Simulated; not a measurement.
# Ligand exchange: SiH3F + Sn(CH3)(SH) → SiH3(SH) + Sn(CH3)F

Species: SiH3F `F[SiH3]`, singlet; Sn(CH3)(SH), singlet; SiH3(SH) (sulfanylsilane), singlet; Sn(CH3)F, singlet. The partners trade F for SH: Si–F and Sn–SH bonds give way to Si–SH and Sn–F.

Shapes, held fixed at every level: PBE0-D4/def2-TZVP. Flexible molecules stand in one conformer, not always the lowest. Programs: an electronic-structure code. The zero-point and thermal change to 298 K, harmonic and unscaled (PBE0-D4/def2-TZVP), is -2.8 kJ/mol.

```json
{"level": "HF/def2-SVP", "kind": "Hartree–Fock", "ΔH(298 K) (kJ/mol)": "+77.5", "less CCSD(T)/def2-TZVPP": "-1.6", "core time (sum over the molecules)": "–"}
{"level": "SPW92/def2-TZVPP", "kind": "LDA", "ΔH(298 K) (kJ/mol)": "+70.4", "less CCSD(T)/def2-TZVPP": "-8.7", "core time (sum over the molecules)": "6.5 s"}
{"level": "PBE-D4/def2-TZVPP", "kind": "GGA", "ΔH(298 K) (kJ/mol)": "+63.8", "less CCSD(T)/def2-TZVPP": "-15.3", "core time (sum over the molecules)": "9.8 s"}
{"level": "wB97M-V/def2-TZVPP", "kind": "range-separated hybrid", "ΔH(298 K) (kJ/mol)": "+69.8", "less CCSD(T)/def2-TZVPP": "-9.3", "core time (sum over the molecules)": "40 s"}
{"level": "MP2/def2-SVP", "kind": "perturbation theory", "ΔH(298 K) (kJ/mol)": "+73.1", "less CCSD(T)/def2-TZVPP": "-6.0", "core time (sum over the molecules)": "–"}
{"level": "CCSD(T)/def2-SVP", "kind": "coupled cluster or CI", "ΔH(298 K) (kJ/mol)": "+72.3", "less CCSD(T)/def2-TZVPP": "-6.8", "core time (sum over the molecules)": "8.5 s"}
{"level": "CCSD(T)/def2-TZVPP", "kind": "coupled cluster or CI", "ΔH(298 K) (kJ/mol)": "+79.1", "less CCSD(T)/def2-TZVPP": "0.0", "core time (sum over the molecules)": "99 s"}
```

The highest level, CCSD(T)/def2-TZVPP, gives ΔH(298 K) = +79.1 kJ/mol; the levels span +63.8 to +79.1. The column of differences is taken from that level and isn't an error. No measured value is set beside it here. For atoms past krypton def2 sets carry core potentials with scalar relativity. Outer-core shells of Sn are correlated, in sets that cover them unevenly. Core time is wall time times threads, on shared x86 and Arm servers, and rough.

Timing: 24 timed runs behind this (inputs of 5 to 7 atoms) took 0.25 to 50 s of wall time each (median 1.8 s), on 2 threads (processor not recorded). For example: CCSD(T)/def2-SVP single point (4 runs), 0.25 to 1.8 s each; PBE-D4/def2-TZVPP single point (4 runs), 0.65 to 1.5 s each; wB97M-V/def2-TZVPP single point (4 runs), 2.7 to 6.5 s each; CCSD(T)/def2-TZVPP single point (4 runs), 1.4 to 22 s each; PBE0-D4/def2-TZVP vibrational analysis (4 runs), 7.5 to 50 s each. Each time covers all that its run computed. The program was a development build.
